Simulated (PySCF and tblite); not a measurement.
Results of a calculation; reference values are marked as such.
C4H3F3O2, numbered as in [CH3:1][O:2][C:3](=[O:4])[C:5]([F:6])=[C:7]([F:8])[F:9].

Level: PBE0-D3(BJ)/def2-TZVP (IEF-PCM, chloroform)//PBE0-D3(BJ)/def2-SVP, thermal terms from GFN2-xTB, symmetry numbers and mirror pairs counted. Conformers within 3 kcal/mol (GFN2-xTB free energy) were kept, 8 at most. Couplings: B3LYP/pcSseg-1 with pcJ-1 on H, F (gas phase; spin-dipole term only for pairs with B, N, F, Si or P). Couplings are for ¹H. Run with PySCF (density fitting) and tblite.

Torsions listed: C1–O2–C3–O4, O2–C3–C5–F6.

| conformer | shape | weight % |
| --- | --- | --- |
| 1 | 0°, -1° | 53.8 |
| 2 | 0°, 178° | 46.2 |

Q: Give the couplings in each conformer and the averages at 298.15 K (pairs that fast motion interchanges averaged).

A: 
| coupling | pairs | 1 | 2 | average (Hz) |
| --- | --- | --- | --- | --- |
| ²J(H1,H1) | 3 | -12.0 | -11.9 | -12.0 |

Only couplings over up to 2 bonds are listed; longer-range ones, if any, are left out.

F–F couplings are left out: such levels miss them by tens of Hz and can give the wrong sign.

Cost: the run behind this (12 atoms in its input) took 2.2 min of wall time on one thread of Arm Neoverse V2. The host was shared, so the time is rough.
